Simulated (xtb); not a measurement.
HAl, triplet, at the geometry of the source list (GFN-xTB shapes and energies of metal compounds can be far from the true ones) (the triplet is an excited state: the ground state of AlH is a singlet).

The xtb input:
```
$ xtb mol.xyz --gfn 1 --chrg 0 --uhf 2 --json

# file mol.xyz
2

Al     0.44950000     0.13630000    -0.65720000
H     -0.44950000    -0.13630000     0.65720000
```

**Question.** Predict the Mulliken charges in atom order from GFN1-xTB (xtb 6.7.1).

**Answer.** Al1 0.03, H2 -0.03

**Question.** Give the dipole moment at the level GFN1-xTB.

**Answer.** 1.28 D

**Question.** What is the computed total energy (GFN1-xTB)?

**Answer.** -1.5331 Eh
